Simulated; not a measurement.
Cartesian coordinates in Å:
```
B -0.9996 -0.5073 0.6344
C 0.4972 -0.1639 0.3661
C -0.0292 -0.4410 -1.0501
C 0.9170 1.2349 0.5953
O 0.6501 2.1659 -0.1199
H -1.2997 -1.6380 0.8729
H -1.8017 0.3757 0.6591
H 1.2210 -0.8910 0.7247
H 0.4339 -1.3142 -1.5004
H -1.1364 -0.6745 -1.0534
H 0.0443 0.4622 -1.6540
H 1.5032 1.3910 1.5251
```

The species carries charge 0 and has multiplicity 1.

Problem. List the r2SCAN/def2-TZVPP orbital energies in eV. (Best estimate.)

Solution. The program gave: Occupied: -515.56, -275.40, -274.31, -273.46, -180.54, -27.57, -21.61, -17.89, -14.73, -13.68, -13.09, -11.32, -10.74, -10.36, -10.14, -9.70, -8.50, -7.81, -6.15. Lowest empty: -1.40, -0.49, 1.15, 1.71, 2.13, 2.77, 2.97, 3.10.
